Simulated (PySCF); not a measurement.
SMILES O=C[C@H]1CCC[Si@@H]1F, C5H9FOSi

Geometry:
| atom | x (Å) | y (Å) | z (Å) |
| --- | --- | --- | --- |
| O1 | -1.613 | -1.986 | -0.549 |
| C2 | -1.880 | -0.955 | 0.011 |
| C3 | -0.919 | -0.054 | 0.687 |
| C4 | 0.428 | -0.734 | 0.975 |
| C5 | 1.304 | -0.643 | -0.272 |
| C6 | 1.310 | 0.814 | -0.752 |
| Si7 | -0.473 | 1.399 | -0.495 |
| F8 | -0.548 | 2.778 | 0.353 |
| H9 | -2.924 | -0.578 | 0.032 |
| H10 | -1.386 | 0.331 | 1.595 |
| H11 | 0.918 | -0.223 | 1.806 |
| H12 | 0.270 | -1.777 | 1.254 |
| H13 | 2.316 | -0.996 | -0.065 |
| H14 | 0.875 | -1.280 | -1.047 |
| H15 | 1.992 | 1.406 | -0.137 |
| H16 | 1.669 | 0.883 | -1.777 |
| H17 | -1.346 | 1.629 | -1.629 |

Theory: TDDFT CAM-B3LYP/def2-SVPD circular dichroism and optical rotation, one conformer, gas phase in PySCF. Geometry: GFN2-xTB.

The molecule is flexible and this is one conformer; a measurement averages over conformers.

(1) Assign R or S to each stereocentre.

(2) Which excitations and rotatory strengths does the calculation give?

Answers

(1) C3 R, Si7 S.

(2) Rotatory strengths R in 10⁻⁴⁰ esu² cm², velocity form and length form (origin at the centre of mass); f in length form.
| state | E (eV) | λ (nm) | f | R (velocity) | R (length) | main |
| --- | --- | --- | --- | --- | --- | --- |
| 1 | 4.44 | 279 | 0.0006 | +11.4 | +12.0 | HOMO→LUMO 0.93 |
| 2 | 6.94 | 179 | 0.003 | -1.4 | -0.6 | HOMO→LUMO+1 0.78 |
| 3 | 7.10 | 175 | 0.102 | -50.1 | -50.7 | HOMO−1→LUMO 0.81 |
| 4 | 7.44 | 167 | 0.029 | +21.1 | +20.3 | HOMO→LUMO+3 0.40, HOMO−1→LUMO+1 0.25 |
| 5 | 7.61 | 163 | 0.052 | +5.9 | +4.7 | HOMO−1→LUMO+1 0.49, HOMO→LUMO+3 0.25 |
| 6 | 7.90 | 157 | 0.032 | -19.3 | -19.0 | HOMO→LUMO+2 0.47, HOMO→LUMO+3 0.14 |
| 7 | 7.94 | 156 | 0.004 | +32.3 | +29.2 | HOMO−2→LUMO 0.58, HOMO−2→LUMO+1 0.18 |
| 8 | 8.18 | 152 | 0.005 | -11.3 | -11.0 | HOMO→LUMO+4 0.69 |
| 9 | 8.22 | 151 | 0.017 | +23.2 | +24.3 | HOMO−2→LUMO+1 0.34, HOMO−5→LUMO 0.19 |
| 10 | 8.34 | 149 | 0.013 | -1.8 | -0.6 | HOMO−1→LUMO+2 0.54, HOMO−2→LUMO+1 0.11 |
| 11 | 8.41 | 147 | 0.012 | +28.2 | +27.7 | HOMO−3→LUMO 0.60 |
| 12 | 8.44 | 147 | 0.042 | -10.8 | -11.0 | HOMO−1→LUMO+3 0.47, HOMO→LUMO+5 0.10 |
| 13 | 8.46 | 146 | 0.002 | +0.5 | +0.2 | HOMO−5→LUMO 0.35, HOMO−4→LUMO 0.10 |
| 14 | 8.53 | 145 | 0.035 | +18.8 | +18.6 | HOMO→LUMO+5 0.35, HOMO−1→LUMO+3 0.19 |
| 15 | 8.61 | 144 | 0.002 | +2.6 | +1.7 | HOMO→LUMO+6 0.39, HOMO→LUMO+5 0.12 |
| 16 | 8.76 | 141 | 0.086 | -51.9 | -52.5 | HOMO−2→LUMO+3 0.34, HOMO−1→LUMO+5 0.17 |

Among the states computed, the strongest CD band (largest |R|) is state 16. The largest dissymmetry factor in size, g = 4R/(D+G), with D and G the electric and magnetic dipole strengths, is +0.14 for state 1 (velocity form, f = 0.0006), among bands with |R| over 0.5. The mirror image has the same energies and oscillator strengths and all R with the opposite sign.

The PySCF run behind this (17 atoms in its input) took 2.5 min of wall time on one thread of Arm Neoverse V1, with a peak memory of 1.1 GiB. The host was shared with other jobs, which can slow a run.
